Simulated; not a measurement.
Ionisation ladder of lead, from Pb to Pb21+. Each ion is in the ground configuration listed by NIST, and IE = E(next ion) - E(this ion). Calculated with a radial shooting solver on a logarithmic mesh with Libxc functionals: scalar-relativistic Kohn-Sham, r2SCAN, spin-polarised, spherical densities, finite nucleus; open shells are filled with parallel spins first (spin-orbit coupling, left out, can overturn this in heavy ions); meta-GGA in the generalised Kohn-Sham scheme; Fermi nuclear charge, rms radius 5.5012 fm.

species           configuration  E (hartree)  IE, Delta-SCF (eV)  -e(HOMO) (eV)     HOMO  <r> HOMO (bohr)  IE, NIST (eV)       kind  error (eV)
Pb                     [Hg] 6p2  -20878.5346               7.183          4.184    6p up             3.28          7.417       exp.      -0.233
Pb+                    [Hg] 6p1  -20878.2706              13.517         10.300    6p up             2.97         15.032       exp.      -1.516
Pb2+                       [Hg]  -20877.7738              31.917         27.648       6s             2.16         31.937       exp.      -0.020
Pb3+         [Xe] 4f14 5d10 6s1  -20876.6009              42.693         38.207    6s up             2.08         42.333       exp.      +0.360
Pb4+             [Xe] 4f14 5d10  -20875.0320              69.992         62.148       5d             1.25           68.8  semi-emp.      +1.192
Pb5+              [Xe] 4f14 5d9  -20872.4598              86.193         78.010  5d down             1.22             83     theory      +3.293
Pb6+              [Xe] 4f14 5d8  -20869.2923              103.02         94.549  5d down             1.19            100     theory        +2.9
Pb7+              [Xe] 4f14 5d7  -20865.5064              120.35         111.66  5d down             1.16            120     theory        +0.4
Pb8+              [Xe] 4f14 5d6  -20861.0834              137.97         129.20  5d down             1.14            138     theory        0.0
Pb9+              [Xe] 4f14 5d5  -20856.0130              163.71         154.17    5d up             1.11            158     theory        +5.7
Pb10+             [Xe] 4f14 5d4  -20849.9969              183.22         173.47    5d up             1.09            182     theory        +1.2
Pb11+             [Xe] 4f14 5d3  -20843.2636              203.16         193.21    5d up             1.07            203     theory        +0.2
Pb12+             [Xe] 4f14 5d2  -20835.7976              223.46         213.36    5d up             1.05            224     theory        -0.5
Pb13+             [Xe] 4f14 5d1  -20827.5857              243.92         233.80    5d up             1.04            245  semi-emp.        -1.2
Pb14+                 [Xe] 4f14  -20818.6217              346.47         334.89       5p            0.894            338  semi-emp.        +8.4
Pb15+    [Kr] 4d10 4f14 5s2 5p5  -20805.8892              369.94         358.48  5p down            0.885            374     theory        -4.1
Pb16+    [Kr] 4d10 4f14 5s2 5p4  -20792.2943              393.17         381.82  5p down            0.876            401     theory        -7.8
Pb17+    [Kr] 4d10 4f14 5s2 5p3  -20777.8457              425.96         413.84    5p up            0.866            427     theory        -1.0
Pb18+    [Kr] 4d10 4f14 5s2 5p2  -20762.1919              450.55         438.59    5p up            0.857            478     theory       -27.4
Pb19+    [Kr] 4d10 4f14 5s2 5p1  -20745.6343              474.77         463.00    5p up            0.849            507     theory       -32.2
Pb20+        [Kr] 4d10 4f14 5s2  -20728.1868              608.12         559.05       5s            0.776            570     theory       +38.1
Pb21+        [Kr] 4d10 4f13 5s2  -20705.8387              605.47         592.82  5s down            0.765            610     theory        -4.5

Reference values: NIST Atomic Spectra Database (exp. = measured, semi-emp. = semi-empirical, theory = theoretical value adopted there). Errors are taken from the NIST values before rounding. The ionisation energy per charge of the ion left behind rises most, in proportion, at Pb2+ ([Hg]), from 6.758 to 10.639 eV. Against the entries that are not theoretical the mean signed error is -1.2 % and the largest -10.1 %. Open shells are spherical and high-spin; term and fine-structure splittings are not resolved. Spin-orbit splitting is averaged out at the scalar-relativistic level. Where the value falls from one ion to the next, the NIST configurations are not the lowest of this model.

Timing: 23 timed runs behind this took 0.21 to 0.26 s of wall time each (median 0.23 s), on one thread (processor not recorded).
